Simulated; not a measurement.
Values are calculated unless marked as measured or tabulated.
Fm XII, 89 electrons, occupied as [Hg] 5f7 6p2 (the NIST ground configuration).

Level of theory: scalar-relativistic Kohn-Sham, PBE, spin-polarised, spherical densities, point nucleus; open shells are filled with parallel spins first (spin-orbit coupling, left out, can overturn this in heavy ions) (a radial shooting solver on a logarithmic mesh with Libxc functionals).

Energy parts (hartree):
total: -34700.4286
kinetic: 42657.9682
electron-nucleus: -88935.7920
Hartree: 12121.4047
exchange-correlation: -544.0095

Orbitals (lengths in bohr, moments of r in powers of bohr; <r^-3> diverges for s and p1/2; r(90%) holds 90 % of the orbital's charge):
orbital  occ.  eigenvalue (hartree)  r(90%)   <1/r>  <r^-3>       <r^4>
1s up       1             -5261.991  0.0224   145.0       -   1.227e-07
1s down     1             -5261.985  0.0224   145.0       -   1.227e-07
2s up       1             -1022.402  0.0788   34.17       -  0.00001610
2s down     1             -1022.397  0.0788   34.17       -  0.00001610
2p up       3             -820.8275  0.0789   26.91   68440  0.00001625
2p down     3             -820.8216  0.0789   26.91   68440  0.00001625
3s up       1             -270.0335   0.191   12.46       -   0.0005670
3s down     1             -269.9807   0.191   12.46       -   0.0005669
3p up       3             -215.2137   0.204   10.45   17170   0.0007309
3p down     3             -215.1572   0.204   10.46   17170   0.0007307
3d up       5             -174.1619   0.193   9.592    1750   0.0005719
3d down     5             -174.1166   0.193   9.593    1750   0.0005717
4s up       1             -77.13254   0.398   5.457       -     0.01098
4s down     1             -77.09642   0.398   5.455       -     0.01098
4p up       3             -59.30742   0.439   4.669    4722     0.01608
4p down     3             -59.27661   0.439   4.668    4720     0.01606
4d up       5             -43.66616   0.464   4.211   446.1     0.01973
4d down     5             -43.63142   0.464   4.211   446.0     0.01967
4f up       7             -27.86559   0.467   3.873   103.0     0.01997
4f down     7             -27.81288   0.466   3.873   103.0     0.01986
5s up       1             -23.06655   0.794   2.529       -      0.1761
5s down     1             -22.90655   0.792   2.539       -      0.1741
5p up       3             -17.33006   0.905   2.150    1234      0.2946
5p down     3             -17.13134   0.901   2.160    1247      0.2904
5d up       5             -11.90351    1.05   1.830   100.6      0.5215
5d down     5             -11.67286    1.04   1.840   102.1      0.5131
6s up       1              -8.47371    1.57   1.192       -       2.721
6s down     1              -8.20471    1.58   1.186       -       2.789
5f up       7              -6.76370    1.35   1.425   15.81       1.381
6p up       2              -6.74497    1.82   1.010   306.2       4.875
6p down     0              -6.50513    1.85  0.9952   295.6       5.113
5f down     0              -6.50451    1.35   1.432   16.05       1.394

The highest occupied level is 6p up at -183.54 eV. For comparison, the ionisation energy in NIST's Atomic Spectra Database is 209 eV (theoretical). In exact Kohn-Sham theory the highest level is minus the ionisation energy, but local and semilocal functionals leave it too shallow, through self-interaction and a potential that decays too fast; potentials with the right tail come closer. The density falls to 0.001 e/bohr^3 at r = 2.49 bohr. Spin moment in Bohr magnetons: 9.

Time and hardware: the run behind this took 0.33 s of wall time on one thread (processor not recorded).
